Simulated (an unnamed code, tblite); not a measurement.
Removing and adding an electron: C18 (started as a model of: cyclo[18]carbon). The state is a singlet with charge 0. Geometry: PBE-D4/def2-SVP. The unnamed code, gas phase; energy differences of separate SCF runs; the oxidised species was run as a doublet alone; the reduced species was run as a doublet alone.

```xyz
18

C    -2.320   -2.798    0.778
C    -2.936   -1.852    1.415
C    -3.152   -0.654    1.862
C    -3.037    0.613    2.110
C    -2.510    1.798    2.074
C    -1.717    2.791    1.817
C    -0.692    3.407    1.316
C     0.406    3.662    0.675
C     1.448    3.423   -0.058
C     2.339    2.820   -0.782
C     2.913    1.837   -1.403
C     3.179    0.658   -1.873
C     3.015   -0.609   -2.091
C     2.530   -1.812   -2.089
C     1.703   -2.769   -1.803
C     0.696   -3.434   -1.328
C    -0.405   -3.632   -0.673
C    -1.462   -3.449    0.055
```

The xTB rows come from tblite. HOMO above LUMO, or a gap near zero within one spin, warns that the state may not be the lowest or that an electron is smeared out.

```
           level  −HOMO (eV)  vertical IE (eV)  −LUMO (eV)  vertical EA (eV)  HOMO–LUMO gap (eV)  IE − EA (eV)                                                                                 remarks
        GFN1-xTB       11.01             12.96        9.08              7.12                1.93          5.84                                                                                       –
        GFN2-xTB       10.00             12.11        8.12              6.03                1.89          6.09                                                                                       –
 PBE-D4/def2-SVP        6.08              7.96        3.90              2.09                2.17          5.87  gap within one spin near zero (+1 doublet), gap within one spin near zero (-1 doublet)
PBE0-D4/def2-SVP        6.80              8.09        3.56              2.30                3.24          5.79                                              spin-contaminated (⟨S²⟩ 0.86) (+1 doublet)
```

Relaxing the reduced species (PBE-D4/def2-SVP) changes its energy by -0.23 eV at PBE-D4/def2-SVP, so the adiabatic electron affinity to this nearest minimum is 2.32 eV. At PBE0-D4/def2-SVP it is 2.54 eV.     Raw xTB energy differences between charge states are shifted by several eV; the methods need an empirical correction for them. Sets without diffuse functions give affinities that are too small.

Wall-clock times with 18 atoms in the input: PBE-D4/def2-SVP single point in the unnamed code (4 runs), 3.6 to 39 s each on 4 threads; PBE0-D4/def2-SVP single point in the unnamed code (3 runs), 7.5 s to 3.4 min each on 4 threads. They ran on Arm Neoverse V2. Each time covers all that its run computed. The hosts were shared with other jobs. The unnamed code was a development build.
